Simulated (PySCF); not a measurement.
**Basis-set dependence of excited states**

Compound: C4H2F4.
SMILES: `F[C@H]1C=C1C(F)(F)F`

TDDFT with PBE0 (PySCF), vertical singlets, core orbitals frozen in the response, spherical d and f functions. Isolated species at its PBE0-D3(BJ)/def2-SVP geometry, gas phase.

Problem. How do the low singlets change with the basis? Take 6-31G*, def2-SVP, 6-31+G*, def2-SVPD, aug-cc-pVDZ and def2-TZVP.

Solution. 

| basis | functions | diffuse | S1 (eV) | S2 (eV) | S3 (eV) | S4 (eV) | S5 (eV) | LUMO (eV) | α (au) |
| --- | --- | --- | --- | --- | --- | --- | --- | --- | --- |
| 6-31G* | 116 | no | 6.04 | 6.93 | 7.68 | 9.06 | 9.45 | -0.76 | 38.6 |
| def2-SVP | 122 | no | 6.00 | 6.87 | 7.64 | 9.03 | 9.45 | -1.11 | 38.5 |
| 6-31+G* | 148 | yes | 6.04 | 6.84 | 7.57 | 8.41 | 8.47 | -1.29 | 45.7 |
| def2-SVPD | 188 | yes | 6.04 | 6.83 | 7.60 | 8.78 | 8.84 | -1.35 | 47.8 |
| aug-cc-pVDZ | 202 | yes | 6.00 | 6.78 | 7.52 | 8.08 | 8.13 | -1.29 | 48.5 |
| def2-TZVP | 260 | no | 6.00 | 6.80 | 7.55 | 9.09 | 9.38 | -1.22 | 45.4 |

States are compared by their number. Against the largest diffuse basis here (aug-cc-pVDZ, itself not a converged limit), sets without diffuse functions differ by up to 0.04 eV in S1 and 1.32 eV in S5; the smaller diffuse sets differ by up to 0.05 and 0.71 eV. State by state, the largest deviation of a set without diffuse functions is S1 0.04, S2 0.16, S3 0.16, S4 1.01, S5 1.32 eV. The same number needn't mean the same state in each row. Against aug-cc-pVDZ the polarisability deviates by -20% in 6-31G*, -21% in def2-SVP, -6% in 6-31+G*, -1% in def2-SVPD, -6% in def2-TZVP. A single + in a Pople set puts diffuse functions on heavy atoms only.

Wall time of the runs with 10 atoms in the input: TDDFT PBE0/def2-SVP, 11 s; TDDFT PBE0/6-31G*, 13 s; TDDFT PBE0/6-31+G*, 19 s; TDDFT PBE0/aug-cc-pVDZ, 31 s; TDDFT PBE0/def2-TZVP, 43 s; TDDFT PBE0/def2-SVPD, 2.1 min. They ran on one thread of Arm Neoverse V1 or Arm Neoverse V2. Each time covers all that its run computed. The hosts were shared with other jobs.
